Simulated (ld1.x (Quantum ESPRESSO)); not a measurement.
**An odd input for ld1.x (Quantum ESPRESSO) 7.5 (neptunium (Np))**

Command:

```bash
ld1.x < Np.in > Np.out
```

Input:

```
&input
   title='Np', zed=93., rel=2, dft='PBE', iswitch=3,
   config='[Rn] 5f4 6d1 7s1 7p1', rel_dist='average',
   nld=7, rlderiv=4.10, eminld=-6.0, emaxld=5.0, deld=0.02
 /
 &inputp
   pseudotype=3, tm=.true., lloc=-2, rcloc=3.45,
   nlcc=.true., rcore=1.95,
   file_pseudopw='Np.UPF', file_wfcaegen='ae.wfc', file_wfcncgen='nc.wfc', file_beta='beta', file_chi='chi', file_wfcusgen='us.wfc'
 /
9
6S  1  0   2.00   0.00  1.80  2.20  0.0
7S  2  0   1.00   0.00  1.80  2.20  0.0
6P  2  1   6.00   0.00  2.30  2.70  0.0
7P  3  1   1.00   0.00  2.30  2.70  0.0
6D  3  2   1.00   0.00  3.15  3.80  0.0
6D  3  2   0.00   2.95  3.15  3.80  0.0
5F  4  3   4.00   0.00  1.55  2.00  0.0
5F  4  3   0.00  -0.05  1.55  2.00  0.0
 &test
   configts(1)='5f4 6s2 6p6 6d1 7s1 7p1'
 /
```

Output:

```
Program LD1 v.7.5

 %%%%%%%%%%%%%%%%%%%%%%%%%%%%%%%%%%%%%%%%%%%%%%%%%%%%%%%%%%%%%%%%%%%%%%%%%%%%%%
     Error in routine read_psconfig (5010):
     reading pseudo wavefunctions configuration
 %%%%%%%%%%%%%%%%%%%%%%%%%%%%%%%%%%%%%%%%%%%%%%%%%%%%%%%%%%%%%%%%%%%%%%%%%%%%%%

     stopping ...
```

Task: This input was made by a single change from one that runs to its end. What was changed?

Result: The change: count of waves off by +1. The program refuses the input: "read_psconfig: reading pseudo wavefunctions configuration".
